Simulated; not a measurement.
Results of a calculation; reference values are marked as such.
Coulomb parameter of the 5f shell of the einsteinium ion Es+ in the model configuration [Rn] 5f9.5 7s1 7p1.5, as a second difference U = [E(n + 0.5) + E(n - 0.5) - 2 E(n)] / (0.5)^2 with all orbitals relaxed. "Bare": the charge of the atom changes with n. "Screened": the 7p shell takes up the change at fixed total charge, which measures U(5f,5f) + U(7p,7p) - 2 U(5f,7p). Code: a radial shooting solver on a logarithmic mesh with Libxc functionals. Model: Dirac Kohn-Sham, BLYP, spin-unpolarised, spherical densities, point nucleus; open shells are shared between the two j in proportion to 2j + 1.

| case | configuration | E - E(n) (eV) |
|---|---|---|
| start | [Rn] 5f9.5 7s1 7p1.5 | 0.000 |
| bare +0.5 | [Rn] 5f10 7s1 7p1.5 | -9.243 |
| bare -0.5 | [Rn] 5f9 7s1 7p1.5 | 12.674 |
| screened +0.5 | [Rn] 5f10 7s1 7p1 | -6.447 |
| screened -0.5 | [Rn] 5f9 7s1 7p2 | 8.038 |

U(bare) = 13.724 eV, U(screened by 7p) = 6.363 eV, against the Slater integral F0(5f,5f) = 22.567 eV with frozen orbitals.

Run times: 5 timed runs behind this took 0.21 to 0.23 s of wall time each (median 0.22 s), on one thread (processor not recorded).
